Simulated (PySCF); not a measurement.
**Isomers of C6H9N: computed energies against enthalpies of formation**

**What was measured.**

CRC Handbook of Chemistry and Physics lists, for the gas at 298.15 K: enthalpy of formation of `Cc1ccc(C)[nH]1` (2,5-dimethylpyrrole) 39.8 kJ/mol; enthalpy of formation of `N#CC1CCCC1` 44.1 kJ/mol.

The runs below try to reproduce these values; the comparison stands at the end.

Differences of these values give the isomerisation enthalpies. Geometries: GFN2-xTB; runs in PySCF, gas phase, with a dispersion term only where the level names one. Total electronic energies (Eh):

```json
{"SMILES": "Cc1ccc(C)[nH]1", "PBE0/pcSseg-1": "-288.42782"}
{"SMILES": "N#CC1CCCC1", "PBE0/pcSseg-1": "-288.41206"}
```

Geometry of `Cc1ccc(C)[nH]1` (Å):
```
atom  x, y, z in Å
C1    -2.438   -0.556   -0.409
C2    -1.112    0.059   -0.126
C3    -0.756    1.356    0.126
C4     0.641    1.383    0.328
C5     1.104    0.102    0.194
C6     2.479   -0.459    0.299
N7     0.028   -0.692   -0.082
H8    -3.207    0.211   -0.399
H9    -2.444   -1.040   -1.387
H10   -2.687   -1.308    0.341
H11   -1.419    2.197    0.163
H12    1.234    2.250    0.548
H13    2.779   -0.935   -0.636
H14    2.537   -1.206    1.092
H15    3.183    0.337    0.522
H16    0.069   -1.688   -0.226
```

Geometry of `N#CC1CCCC1` (Å):
```
atom  x, y, z in Å
N1     2.7468    0.6256   -1.5667
C2     1.9982    0.4696   -0.7162
C3     1.0339    0.2669    0.3351
C4    -0.1565    1.2404    0.1741
C5    -1.2690    0.3860   -0.4277
C6    -1.0808   -0.9592    0.2664
C7     0.4355   -1.1594    0.2500
H8     1.5440    0.4303    1.2892
H9     0.1002    2.0960   -0.4503
H10   -0.4589    1.6101    1.1547
H11   -2.2560    0.8143   -0.2600
H12   -1.1156    0.2741   -1.5024
H13   -1.4422   -0.8971    1.2946
H14   -1.6068   -1.7700   -0.2346
H15    0.7397   -1.6300   -0.6871
H16    0.7800   -1.7887    1.0694
```

Zero-point and thermal terms are left out, so the computed numbers are electronic energies.

**Comparison with experiment**

Relative to `Cc1ccc(C)[nH]1`, the lowest by measurement, in kJ/mol (measured: enthalpies at 298.15 K; computed: electronic energies):

```csv
SMILES,measured,PBE0/pcSseg-1
Cc1ccc(C)[nH]1,0.0,0.0
N#CC1CCCC1,4.3,41.4
```

Measured values: 39.8 kJ/mol (298.15 K; CRC Handbook of Chemistry and Physics) for the first row; the others come from the same table. Unsigned miss: PBE0/pcSseg-1 37.1 kJ/mol. One conformer stands for `N#CC1CCCC1`, not necessarily the lowest, while the measurement averages over conformers. Where a level misses, the cause wasn't examined.

Time and hardware: of two timed runs behind this (PBE0/pcSseg-1 NMR shielding; inputs of 16 atoms), the shorter needed 18 s of wall time and the longer 19 s, on one thread (processor not recorded).
